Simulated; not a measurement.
Cost and result for the atomization energy of CH6B2GeO, SMILES `[GeH3][CH]1BOB1` (11 atoms, 11 bonds).

```csv
atom,x (Å),y (Å),z (Å)
Ge1,-0.160,-0.403,1.523
C2,0.645,-0.088,-0.236
B3,0.116,1.227,-0.899
O4,-0.980,0.696,-1.582
B5,-0.305,-0.513,-1.404
H6,0.557,0.455,2.579
H7,-0.011,-1.888,1.899
H8,-1.650,-0.030,1.481
H9,1.699,-0.358,-0.183
H10,0.503,2.346,-1.039
H11,-0.415,-1.445,-2.140
```

The species carries charge 0 and has multiplicity 1. Correlated methods include outer-core shells of Ge, which these sets cover unevenly. Scalar relativity is left out up to krypton. The geometry is a stationary point of PBE0-D4/def2-TZVP. Program: an electronic-structure code. All runs use 4 threads of a server CPU on a shared host. Times are those of one run each, without the atoms' runs, and a repeat can differ threefold. Electronic energies, without spin–orbit coupling; frozen cores. CCSD(T)/CBS adds CCSD(T) − MP2 in def2-TZVPP to the MP2 limit, and its time is that of the two runs behind it. T1 = 0.013. With those shells the extrapolation isn't a true limit.

CCSD(T)/CBS is a level of theory with its own doubt, some kJ/mol a heavy atom from the limit and from the frozen cores, so smaller differences don't rank the functionals.

```
                             level  functions  wall time
            LDA (SPW92)/def2-TZVPP        256     0.85 s
                BLYP-D4/def2-TZVPP        256      1.4 s
   PBE-D4/def2-TZVPP (with forces)        256      1.6 s
                PBE0-D4/def2-TZVPP        256      1.8 s
               BHLYP-D4/def2-TZVPP        256      2.1 s
r2SCAN-D4/def2-TZVPP (with forces)        256      2.5 s
               PBE-QIDH/def2-TZVPP        256      3.6 s
                ωB97X-V/def2-TZVPP        256      4.4 s
                  CCSD(T)/def2-SVP        118      4.7 s
  ωB97M-V/def2-TZVPP (with forces)        256        7 s
                    MP2/def2-QZVPP        497       16 s
                CCSD(T)/def2-TZVPP        256       54 s
                 CCSD(T)/CBS(def2)          –       70 s
```

Question: What atomization energy does each give, and how far from CCSD(T)/CBS? (Best estimate.)

Answer: the program gave:
| level | atomization (kJ/mol) | difference from CCSD(T)/CBS | per bond |
| --- | --- | --- | --- |
| LDA (SPW92)/def2-TZVPP | 4698.3 | 585.9 | 53.3 |
| BLYP-D4/def2-TZVPP | 4088.2 | -24.2 | -2.2 |
| PBE-D4/def2-TZVPP (with forces) | 4186.6 | 74.2 | 6.7 |
| PBE0-D4/def2-TZVPP | 4135.8 | 23.4 | 2.1 |
| BHLYP-D4/def2-TZVPP | 4023.6 | -88.8 | -8.1 |
| r2SCAN-D4/def2-TZVPP (with forces) | 4158.7 | 46.3 | 4.2 |
| PBE-QIDH/def2-TZVPP | 4125.3 | 12.9 | 1.2 |
| ωB97X-V/def2-TZVPP | 4139.0 | 26.6 | 2.4 |
| CCSD(T)/def2-SVP | 3938.5 | -173.9 | -15.8 |
| ωB97M-V/def2-TZVPP (with forces) | 4132.9 | 20.5 | 1.9 |
| MP2/def2-QZVPP | 4157.5 | 45.1 | 4.1 |
| CCSD(T)/def2-TZVPP | 4030.4 | -82.0 | -7.5 |
| CCSD(T)/CBS(def2) | 4112.4 | 0.0 | 0.0 |

From r2SCAN to r2SCAN0 (25 % exact exchange), in def2-TZVPP and without D4, the atomization energy moves by −54.4 kJ/mol: exact exchange takes away binding that semilocal exchange gives to molecules. The D4 term adds +37.4 kJ/mol with B3LYP and +19.4 kJ/mol with PBE0; it sums over pairs of atoms, weighted by their polarisabilities, and B3LYP, whose exchange is more repulsive, gets the larger term. In def2-TZVPP, CCSD(T) changes the Hartree–Fock value by +915.8 kJ/mol (the triples alone add +58.8 kJ/mol) and MP2 changes it by +994.9 kJ/mol; breaking electron pairs costs correlation energy, which Hartree–Fock lacks.

B3LYP here is the variant with VWN-RPA as its local correlation; programs differ in this.

For some Ge, Se and Sn compounds the MP2-based and the directly extrapolated limit differ by 10 to 25 kJ/mol.

Wall times of runs on species here (11 atoms): PBE0-D4/def2-SVP single point, 0.7 s; PBE0-D4/def2-TZVPP single point, 1.8 s; wB97M-V/def2-SVP single point, 2.5 s; PBE0-D4/def2-QZVPP single point, 6.5 s; MP2/def2-QZVPP single point, 16 s; PBE0-D4/def2-TZVP vibrational analysis, 98 s. They ran on 4 threads of Intel Xeon 6975P-C. The machines were shared, and the program was a development build.
